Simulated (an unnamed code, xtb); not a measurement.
One start relaxed at several levels (xtb for GFN2-xTB, else the unnamed code in def2-TZVP; the unnamed code runs unrestricted): H8NSi3 (intended: SMILES [SiH2]N([SiH3])[SiH3]), positions of N2 and Si4 exchanged.

```xyz
12

Si    -1.0381    -0.9763     1.3031
N     -0.9074     1.3587    -0.6186
Si     1.4222    -0.5155    -0.4022
Si    -0.1898    -0.0670     0.0773
H     -1.0160    -2.3978     0.9686
H     -0.4991    -0.6921     2.6336
H      1.3777    -1.0350    -1.7680
H      1.8693    -1.5457     0.5318
H      2.2934     0.6558    -0.3204
H     -0.3137     2.5632    -0.0277
H     -2.3396     1.2883    -0.3170
H     -0.6590     1.3634    -2.0607
```
Charge 0, spin multiplicity 2.

Saddle points are followed down their imaginary modes. Bonds are judged by distance (1.2 times the sum of covalent radii, 1.32 for bridging hydrogen, 1.5 where pieces are held stiffly; atoms across a flat four-ring of two O, N, S or halogen bridges, and doubly bridged s-block atoms, are not joined).

The multiplicity alone is fixed; the levels may sit in different spatial states.

| level | first stationary point | lowering from it (kcal/mol) | final structure | point group | N–Si bonds (Å) | Si–Si bonds (Å) | N–H bonds (Å) | lowest mode (cm⁻¹) | rough cost (core-s, shared machine) |
|---|---|---|---|---|---|---|---|---|---|
| GFN2-xTB | probably a shallow saddle point (28i cm⁻¹; another run reaches a lower structure with the same bonds) | 0.0 | complex of H5Si3 + H3N (closest contact N···Si 2.9 Å) | C1 | - | 2.222 to 2.306 | 1.012 | 12i | - |
| PBE | minimum | 0.0 | lost Si–N, N–Si, Si–H, Si–H …; formed Si–Si, N–H, N–H, N–H … (bonds: 3 H–N, 5 H–Si, 1 N–Si, 2 Si–Si) | C1 | 2.055 | 2.331 to 2.385 | 1.025 to 1.027 | 82 | 800 |
| PBE0 | minimum | 0.0 | lost Si–N, N–Si, Si–H, Si–H …; formed Si–Si, N–H, N–H, N–H … (bonds: 3 H–N, 5 H–Si, 1 N–Si, 2 Si–Si) | C1 | 2.027 | 2.324 to 2.372 | 1.016 to 1.017 | 88 | 1000 |

GFN2-xTB: Another start of this set ends 80.8 kcal/mol lower at this level (the intended structure, SMILES [SiH2]N([SiH3])[SiH3]; C1).
GFN2-xTB: Which piece holds the spin is not read from the run.
GFN2-xTB: This xTB method has no spin polarisation; the multiplicity only sets the occupations.
GFN2-xTB: At the end point: Distances between the pieces and their soft modes are only loosely converged.
PBE: Another start of this set ends 35.2 kcal/mol lower at this level (the intended structure, SMILES [SiH2]N([SiH3])[SiH3]; C1).
PBE: At the end point <S²> = 0.76.
PBE0: Another start of this set ends 40.7 kcal/mol lower at this level (the intended structure, SMILES [SiH2]N([SiH3])[SiH3]; C1).
PBE0: At the end point <S²> = 0.77.
